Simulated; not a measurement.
Results of a calculation; reference values are marked as such.
Correlation energies from several functionals, in hartree. Species: Mn [Ar] 3d5 4s2; Sn4+ [Kr] 4d10; Li [He] 2s1; Mt4+ [Rn] 5f14 6d5; Og [Rn] 5f14 6d10 7s2 7p6. Level of theory: non-relativistic Kohn-Sham, PBE, spin-polarised, spherical densities, point nucleus (a radial shooting solver on a logarithmic mesh with Libxc functionals). Every spin shell is full or empty, so the densities are truly spherical. Functionals are evaluated on that one density, not self-consistently.

functional        Mn     Sn4+         Li     Mt4+       Og
PW92         -2.0527  -4.5805   -0.15072  -11.601  -12.886
PZ           -2.0420  -4.5787   -0.15009  -11.612  -12.908
Chachiyo     -2.0124  -4.5225   -0.14757  -11.485  -12.761
PBE          -1.0422  -2.5474  -0.051003  -7.0154  -7.8584
PBEsol       -1.2050  -2.8763  -0.064390  -7.7940  -8.7232
P86          -1.1917  -2.8795  -0.052195  -7.8343  -8.7845
PW91         -1.1376  -2.7555  -0.057132  -7.5027  -8.3903
OP (B88)     -1.0370  -2.3539  -0.061891  -5.8282  -6.4979
TPSS         -1.0469  -2.5493  -0.049222  -7.0079  -7.8527
SCAN         -1.0584  -2.5180  -0.045993  -7.0544  -7.9069
r2SCAN       -1.0664  -2.5316  -0.046039  -7.0526  -7.9113
B95          -1.2340  -3.1235  -0.054075  -8.8045  -9.8547
Tao-Mo      -0.98264  -2.4625  -0.034623  -6.8931  -7.7220

Run times: 5 timed runs behind this took 0.1 to 0.4 s of wall time each (median 0.21 s), on one thread (processor not recorded).
